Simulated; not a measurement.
Reactions of C$_{2}$H$_{4}$BBr, SMILES `C=CBBr`.

Computed with an electronic-structure code on PBE0-D4/def2-TZVP structures; ΔE is electronic, products minus reactants. CBS: MP2 limit from def2 TZ/QZ plus the TZ coupled-cluster correction, frozen cores. Functionals use def2-TZVPP. def2 core potentials past Kr. For Br, Ga, Ge, I outer-core shells are correlated without core-valence functions, which leaves a few kJ/mol of doubt a bond. Scalar relativity is left out up to krypton. Each species was taken in one conformer, which may not be the lowest.

```json
{"reaction": "`C=CBBr` + `CNC(C)C` → `CNBBr` + `C=CC(C)C`", "CCSD(T)/CBS(def2) (kJ/mol)": "?"}
{"reaction": "`C=CBBr` + `N[SiH](Cl)Br` → `BrBBr` + `C=C[SiH](N)Cl`", "CCSD(T)/CBS(def2) (kJ/mol)": "37"}
{"reaction": "`C=CBBr` + `[BH2][GaH][OH]` → `BBC=C` + `[OH][GaH][Br]`", "CCSD(T)/CBS(def2) (kJ/mol)": "-48"}
{"reaction": "`C=CBBr` + `[NH2][GeH2][F]` → `C=C[NH][GeH2][F]` + `BBr`", "CCSD(T)/CBS(def2) (kJ/mol)": "74"}
{"reaction": "`C=CBBr` + HI → `C=CI` + `BBr`", "CCSD(T)/CBS(def2) (kJ/mol)": "73"}
{"reaction": "`C=CBBr` + `NB[SiH2]N` → `NBBr` + `C=C[SiH2]BN`", "CCSD(T)/CBS(def2) (kJ/mol)": "-71"}
{"reaction": "`C=CBBr` + `FC[SiH3]` → `C=CBC[SiH3]` + `FBr`", "CCSD(T)/CBS(def2) (kJ/mol)": "207"}
{"reaction": "`C=CBBr` + `F[SiH](F)S[SiH2]Cl` → `ClBBr` + `C=C[SiH2]S[SiH](F)F`", "CCSD(T)/CBS(def2) (kJ/mol)": "?"}
```

**Question.** Fill in the missing values. (An estimate is asked.)

**Answer.** Computed: `C=CBBr` + `CNC(C)C` → `CNBBr` + `C=CC(C)C`: -147.3 kJ/mol; `C=CBBr` + `F[SiH](F)S[SiH2]Cl` → `ClBBr` + `C=C[SiH2]S[SiH](F)F`: +30.4 kJ/mol.

Largest T1 diagnostic: 0.015, for `[BH2][GaH][OH]`.

Wall times of runs on species here (2 to 16 atoms): PBE0-D4/def2-TZVPP single point (24 runs), 0.35 to 4.9 s each on 2 to 4 threads, plus one NVIDIA H100 GPU for one of the runs; PBE0-D4/def2-TZVP vibrational analysis (19 runs), 3.6 s to 3.5 min each on 2 to 4 threads. They ran on various AMD EPYC, Arm Neoverse and Intel Xeon processors (where recorded). Some hosts and some GPUs were shared, so the times are rough. The program was a development build.
